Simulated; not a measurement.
The radon ion Rn5+, configuration [Hg] 6p1 (the NIST ground configuration). Method: scalar-relativistic Kohn-Sham, PBE, spin-polarised, spherical densities, finite nucleus; open shells are filled with parallel spins first (spin-orbit coupling, left out, can overturn this in heavy ions); Fermi nuclear charge, rms radius 5.6915 fm; computed with a radial shooting solver on a logarithmic mesh with Libxc functionals.

Normalised radial functions P(r) = r R(r), r in bohr:

r	5p up	5p down	6p down
0.0006719	0.0020	0.0020	0.0008
0.0009034	0.0032	0.0032	0.0013
0.001215	0.0052	0.0052	0.0022
0.001633	0.0083	0.0083	0.0035
0.002196	0.0134	0.0135	0.0057
0.002952	0.0216	0.0216	0.0091
0.003969	0.0344	0.0344	0.0145
0.005336	0.0543	0.0543	0.0229
0.007174	0.0843	0.0843	0.0355
0.009568	0.1261	0.1261	0.0531
0.01286	0.1839	0.1839	0.0774
0.0173	0.2536	0.2537	0.1067
0.02325	0.3218	0.3219	0.1353
0.03126	0.3572	0.3573	0.1500
0.04203	0.3104	0.3105	0.1301
0.05651	0.1336	0.1336	0.0553
0.07598	-0.1639	-0.1639	-0.0701
0.1021	-0.4441	-0.4442	-0.1870
0.1362	-0.4567	-0.4568	-0.1893
0.1832	-0.0447	-0.0447	-0.0119
0.2463	0.5449	0.5450	0.2336
0.3311	0.6822	0.6824	0.2704
0.4452	0.0352	0.0351	-0.0322
0.5985	-0.8932	-0.8935	-0.3973
0.8047	-1.2855	-1.2859	-0.3791
1.082	-0.9587	-0.9590	0.1107
1.454	-0.4246	-0.4234	0.6674
1.94	-0.1137	-0.1124	0.8411
2.608	-0.0152	-0.0149	0.5918
3.507	-0.0009	-0.0008	0.2347
4.715	0.0000	0.0000	0.0466
6.339	0.0000	0.0000	0.0039

5p up: eigenvalue -184.26 eV, 3 radial nodes at r = 0.0652, 0.187, 0.450 bohr, <r> = 0.869 bohr, 90 % of the charge inside 1.24 bohr. 5p down: eigenvalue -184.15 eV, 3 radial nodes at r = 0.0652, 0.187, 0.450 bohr, <r> = 0.868 bohr, 90 % of the charge inside 1.24 bohr. 6p down (empty): eigenvalue -54.727 eV, 4 radial nodes at r = 0.0650, 0.186, 0.435, 1.02 bohr, <r> = 2.02 bohr, 90 % of the charge inside 2.87 bohr.

The run behind this took 0.38 s on one thread (processor not recorded).
